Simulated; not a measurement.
Molecular dynamics of BClFH₂N

The input (input.yaml):

```yaml
crystal:
  periodic: [false, false, false]
  atoms:
    - { symbol: B, position_ang: [-0.016239, 0.011117, 0.080483] }
    - { symbol: "N", position_ang: [-0.016126, -0.001447, 1.464377] }
    - { symbol: H, position_ang: [-0.848874, -0.081866, 2.01173] }
    - { symbol: H, position_ang: [0.833093, 0.070623, 1.990361] }
    - { symbol: F, position_ang: [1.111572, 0.119446, -0.597836] }
    - { symbol: Cl, position_ang: [-1.531126, -0.117874, -0.829116] }
basis:
  gaussian: { orbitals: "6-31G*" }
hamiltonian:
  xc: { name: BHLYP }
md:
  timestep: 0.5
  n_steps: 166
  ensemble: nvt_langevin
  temperature: 500.0
  initial_velocities: maxwell_boltzmann
  seed: 357667
  friction: 0.001
```

Command:

```bash
$ dft run input.yaml --threads 1 --pin off --max-ram 2048MiB --backend cpu --events-out ev --progress --plain --runs-dir out
```

It starts from a relaxed structure.

Output, in part (one step line in 3, the closing report, with atoms numbered from 0):

```
md step     0: t =     0.00 fs  T =   416.7 K  F+E_penalty+E_count = -17439.81316018 eV  E_kin = 0.323150 eV  (25 SCF iters)
md step     3: t =     1.50 fs  T =   393.5 K  F+E_penalty+E_count = -17439.78639595 eV  E_kin = 0.305175 eV  (31 SCF iters)
md step     6: t =     3.00 fs  T =   354.1 K  F+E_penalty+E_count = -17439.74815045 eV  E_kin = 0.274642 eV  (32 SCF iters)
md step     9: t =     4.50 fs  T =   323.7 K  F+E_penalty+E_count = -17439.71959156 eV  E_kin = 0.251029 eV  (32 SCF iters)
md step    12: t =     6.00 fs  T =   275.0 K  F+E_penalty+E_count = -17439.67446756 eV  E_kin = 0.213242 eV  (32 SCF iters)
md step    15: t =     7.50 fs  T =   236.0 K  F+E_penalty+E_count = -17439.64419326 eV  E_kin = 0.183041 eV  (23 SCF iters)
md step    18: t =     9.00 fs  T =   230.7 K  F+E_penalty+E_count = -17439.64115564 eV  E_kin = 0.178908 eV  (31 SCF iters)
md step    21: t =    10.50 fs  T =   206.7 K  F+E_penalty+E_count = -17439.62525908 eV  E_kin = 0.160306 eV  (24 SCF iters)
md step    24: t =    12.00 fs  T =   183.7 K  F+E_penalty+E_count = -17439.60971949 eV  E_kin = 0.142480 eV  (25 SCF iters)
md step    27: t =    13.50 fs  T =   183.2 K  F+E_penalty+E_count = -17439.60907196 eV  E_kin = 0.142044 eV  (24 SCF iters)
md step    30: t =    15.00 fs  T =   158.4 K  F+E_penalty+E_count = -17439.59137481 eV  E_kin = 0.122853 eV  (24 SCF iters)
md step    33: t =    16.50 fs  T =   143.0 K  F+E_penalty+E_count = -17439.57059472 eV  E_kin = 0.110867 eV  (24 SCF iters)
md step    36: t =    18.00 fs  T =   145.7 K  F+E_penalty+E_count = -17439.56918219 eV  E_kin = 0.113022 eV  (24 SCF iters)
md step    39: t =    19.50 fs  T =   134.9 K  F+E_penalty+E_count = -17439.56378717 eV  E_kin = 0.104621 eV  (23 SCF iters)
md step    42: t =    21.00 fs  T =   130.0 K  F+E_penalty+E_count = -17439.57099029 eV  E_kin = 0.100819 eV  (24 SCF iters)
md step    45: t =    22.50 fs  T =   155.8 K  F+E_penalty+E_count = -17439.59179284 eV  E_kin = 0.120852 eV  (23 SCF iters)
md step    48: t =    24.00 fs  T =   168.4 K  F+E_penalty+E_count = -17439.59977012 eV  E_kin = 0.130638 eV  (24 SCF iters)
md step    51: t =    25.50 fs  T =   189.4 K  F+E_penalty+E_count = -17439.61656054 eV  E_kin = 0.146913 eV  (25 SCF iters)
md step    54: t =    27.00 fs  T =   217.5 K  F+E_penalty+E_count = -17439.64398799 eV  E_kin = 0.168654 eV  (24 SCF iters)
md step    57: t =    28.50 fs  T =   227.2 K  F+E_penalty+E_count = -17439.65582393 eV  E_kin = 0.176238 eV  (24 SCF iters)
md step    60: t =    30.00 fs  T =   281.6 K  F+E_penalty+E_count = -17439.68521138 eV  E_kin = 0.218415 eV  (24 SCF iters)
md step    63: t =    31.50 fs  T =   357.3 K  F+E_penalty+E_count = -17439.73434016 eV  E_kin = 0.277121 eV  (32 SCF iters)
md step    66: t =    33.00 fs  T =   386.2 K  F+E_penalty+E_count = -17439.75660042 eV  E_kin = 0.299505 eV  (31 SCF iters)
md step    69: t =    34.50 fs  T =   397.4 K  F+E_penalty+E_count = -17439.76913729 eV  E_kin = 0.308183 eV  (32 SCF iters)
md step    72: t =    36.00 fs  T =   400.6 K  F+E_penalty+E_count = -17439.76555373 eV  E_kin = 0.310725 eV  (30 SCF iters)
md step    75: t =    37.50 fs  T =   343.0 K  F+E_penalty+E_count = -17439.72006406 eV  E_kin = 0.265986 eV  (32 SCF iters)
md step    78: t =    39.00 fs  T =   299.8 K  F+E_penalty+E_count = -17439.69072754 eV  E_kin = 0.232532 eV  (32 SCF iters)
md step    81: t =    40.50 fs  T =   268.8 K  F+E_penalty+E_count = -17439.68230362 eV  E_kin = 0.208482 eV  (31 SCF iters)
md step    84: t =    42.00 fs  T =   281.8 K  F+E_penalty+E_count = -17439.67042905 eV  E_kin = 0.218538 eV  (31 SCF iters)
md step    87: t =    43.50 fs  T =   280.9 K  F+E_penalty+E_count = -17439.67045164 eV  E_kin = 0.217836 eV  (32 SCF iters)
md step    90: t =    45.00 fs  T =   253.6 K  F+E_penalty+E_count = -17439.66075234 eV  E_kin = 0.196672 eV  (31 SCF iters)
md step    93: t =    46.50 fs  T =   223.5 K  F+E_penalty+E_count = -17439.62629222 eV  E_kin = 0.173369 eV  (24 SCF iters)
md step    96: t =    48.00 fs  T =   207.1 K  F+E_penalty+E_count = -17439.61104020 eV  E_kin = 0.160603 eV  (24 SCF iters)
md step    99: t =    49.50 fs  T =   187.7 K  F+E_penalty+E_count = -17439.59833439 eV  E_kin = 0.145536 eV  (25 SCF iters)
md step   102: t =    51.00 fs  T =   171.5 K  F+E_penalty+E_count = -17439.58787772 eV  E_kin = 0.132986 eV  (25 SCF iters)
md step   105: t =    52.50 fs  T =   185.0 K  F+E_penalty+E_count = -17439.60298439 eV  E_kin = 0.143455 eV  (25 SCF iters)
md step   108: t =    54.00 fs  T =   182.1 K  F+E_penalty+E_count = -17439.60695280 eV  E_kin = 0.141236 eV  (24 SCF iters)
md step   111: t =    55.50 fs  T =   151.0 K  F+E_penalty+E_count = -17439.59412473 eV  E_kin = 0.117082 eV  (23 SCF iters)
md step   114: t =    57.00 fs  T =   170.9 K  F+E_penalty+E_count = -17439.60263479 eV  E_kin = 0.132558 eV  (25 SCF iters)
md step   117: t =    58.50 fs  T =   188.8 K  F+E_penalty+E_count = -17439.60419878 eV  E_kin = 0.146403 eV  (25 SCF iters)
md step   120: t =    60.00 fs  T =   208.1 K  F+E_penalty+E_count = -17439.61250622 eV  E_kin = 0.161376 eV  (25 SCF iters)
md step   123: t =    61.50 fs  T =   240.5 K  F+E_penalty+E_count = -17439.64714610 eV  E_kin = 0.186497 eV  (31 SCF iters)
md step   126: t =    63.00 fs  T =   270.2 K  F+E_penalty+E_count = -17439.67426277 eV  E_kin = 0.209529 eV  (32 SCF iters)
md step   129: t =    64.50 fs  T =   311.4 K  F+E_penalty+E_count = -17439.70290940 eV  E_kin = 0.241471 eV  (32 SCF iters)
md step   132: t =    66.00 fs  T =   342.2 K  F+E_penalty+E_count = -17439.73666190 eV  E_kin = 0.265403 eV  (32 SCF iters)
md step   135: t =    67.50 fs  T =   339.7 K  F+E_penalty+E_count = -17439.74269176 eV  E_kin = 0.263458 eV  (31 SCF iters)
md step   138: t =    69.00 fs  T =   339.4 K  F+E_penalty+E_count = -17439.74178385 eV  E_kin = 0.263249 eV  (31 SCF iters)
md step   141: t =    70.50 fs  T =   304.5 K  F+E_penalty+E_count = -17439.72879921 eV  E_kin = 0.236189 eV  (32 SCF iters)
md step   144: t =    72.00 fs  T =   254.1 K  F+E_penalty+E_count = -17439.68805141 eV  E_kin = 0.197043 eV  (31 SCF iters)
md step   147: t =    73.50 fs  T =   226.6 K  F+E_penalty+E_count = -17439.66314213 eV  E_kin = 0.175737 eV  (32 SCF iters)
md step   150: t =    75.00 fs  T =   223.7 K  F+E_penalty+E_count = -17439.66636625 eV  E_kin = 0.173486 eV  (32 SCF iters)
md step   153: t =    76.50 fs  T =   210.8 K  F+E_penalty+E_count = -17439.66297040 eV  E_kin = 0.163481 eV  (32 SCF iters)
md step   156: t =    78.00 fs  T =   209.6 K  F+E_penalty+E_count = -17439.67047573 eV  E_kin = 0.162523 eV  (31 SCF iters)
md step   159: t =    79.50 fs  T =   209.9 K  F+E_penalty+E_count = -17439.67039016 eV  E_kin = 0.162813 eV  (32 SCF iters)
md step   162: t =    81.00 fs  T =   167.0 K  F+E_penalty+E_count = -17439.63376759 eV  E_kin = 0.129502 eV  (32 SCF iters)
md step   165: t =    82.50 fs  T =   143.8 K  F+E_penalty+E_count = -17439.60270810 eV  E_kin = 0.111560 eV  (23 SCF iters)
md step   166: t =    83.00 fs  T =   140.7 K  F+E_penalty+E_count = -17439.59825811 eV  E_kin = 0.109133 eV  (27 SCF iters)
Total energy: -17439.59837775 eV, -640.8934193981 hartree
Atom 0 at    -0.081707     0.042836     0.075701 Å, force     1.631756    -1.003033    -1.276915 eV/Å
Atom 1 at    -0.155883     0.256043     1.424492 Å, force     0.712011    -0.551658     1.093318 eV/Å
Atom 2 at    -1.067509     0.302011     1.806770 Å, force    -0.468463     0.072761     0.556898 eV/Å
Atom 3 at     0.524082    -0.213206     2.025863 Å, force    -0.407511     0.790376    -0.395307 eV/Å
Atom 4 at     1.114083    -0.230412    -0.503097 Å, force    -1.282869     0.403492     0.442836 eV/Å
Atom 5 at    -1.543638    -0.087403    -0.886748 Å, force    -0.184924     0.288062    -0.420830 eV/Å
Dipole moment:    -0.040632    -0.062814     0.579379 e Å
```

The run went to its last step. The mean temperature of the second half is 53 % below the set value. A run of 0.083 ps of so small a system gives no equilibrium averages.

The same pairs are bonded in the first frame and the last. Pairs count as bonded within 1.25 times the sum of covalent radii (0.12 Å more for H–H).

Last frame:

```xyz
6
Properties=species:S:1:pos:R:3
B -0.082 0.043 0.076
N -0.156 0.256 1.425
H -1.067 0.302 1.807
H 0.524 -0.213 2.026
F 1.114 -0.230 -0.503
Cl -1.544 -0.087 -0.887
```

The run took 4.8 min on 1 thread of Intel(R) Xeon(R) Platinum 8488C (Sapphire Rapids), with other jobs on the host, peak memory 0.14 GiB.
